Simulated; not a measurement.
Md8+, configuration [Rn] 5f7. Calculated with a radial shooting solver on a logarithmic mesh with Libxc functionals: scalar-relativistic Kohn-Sham, AM05, spin-polarised, spherical densities, finite nucleus; open shells are filled with parallel spins first (spin-orbit coupling, left out, can overturn this in heavy ions); Fermi nuclear charge, rms radius 5.89 fm (estimated from 0.836 A^(1/3) + 0.57 fm).

X-ray form factor f0, the Fourier transform of the density (f0(0) = 93):

sin(theta)/lambda (1/angstrom),f0 (electrons)
0.05,92.376
0.1,90.570
0.15,87.766
0.2,84.227
0.25,80.243
0.3,76.086
0.4,68.061
0.5,61.102
0.6,55.331
0.8,46.406
1,39.687
1.25,33.274
1.5,28.232
2,20.622

Cost: the run behind this took 0.38 s on one thread (processor not recorded).
